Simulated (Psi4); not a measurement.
# Nuclear repulsion and electron count by hand

System: N2O, triplet, at a GFN2-xTB geometry (a higher spin typed on purpose: for a closed-shell molecule this is an excited state). Level: PBE/def2-SVP (Psi4). Sums are taken with unrounded values, so a last digit can differ.

Coordinates (Å):

```
atom         x         y         z
----  --------  --------  --------
N1    -1.11208   0.18770  -0.08797
N2    -0.06670  -0.37241   0.09663
O3     1.03143   0.16162  -0.00758
```

Work out the nuclear repulsion energy and the numbers of alpha and beta electrons.

In atomic units each pair adds Z_i Z_j / r_ij, with r in bohr (1 bohr = 0.529177 Å).
| pair | r (Å) | r (bohr) | Z_i Z_j | term (Eh) |
|---|---|---|---|---|
| N1-N2 | 1.2003 | 2.2682 | 49 | 21.6034 |
| N1-O3 | 2.1452 | 4.0538 | 56 | 13.8142 |
| N2-O3 | 1.2255 | 2.3159 | 56 | 24.1805 |
The sum is 59.5981 Eh; Psi4 gives 59.5981 Eh. The atomic numbers add up to 22, so at charge +0 there are 22 electrons; multiplicity 3 means 2 unpaired, so 12 alpha and 10 beta.
